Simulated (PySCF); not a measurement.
CF₃O₂S, SMILES O=[S](=O)C(F)(F)F (connectivity only; charge and spin as stated), charge -1, multiplicity 1.

Geometry: B3LYP-D3(BJ)/def2-SVPD. The multiplicity is an assumed one; no other spin state was optimised. The isomer is the one that the SMILES or the coordinates give; other isomers of the formula were not compared.

Two levels are set side by side: PBE/def2-SVPD (PySCF) and HF/def2-SVPD (PySCF). Same geometry, gas phase. Differences are taken from unrounded values.

| quantity | HF | PBE | PBE minus HF |
|---|---|---|---|
| orbital gap (eV) | 11.05 | 4.03 | -7.02 |
| highest occupied level (eV) | -5.23 | -0.34 | 4.89 |
| lowest empty level (eV) | 5.82 | 3.69 | -2.13 |
| mean polarisability (bohr³) | 47.1 | 59.1 | 12.0 |

Without exact exchange PBE keeps part of each electron's self-repulsion, which lifts occupied levels and narrows the gap. Loosely held outer electrons make PBE densities more polarisable. Differences between two approximate levels are no errors against the true value.

Rough cost on one machine, each run with all the roots and properties that it gave: HF against PBE about 1/3.
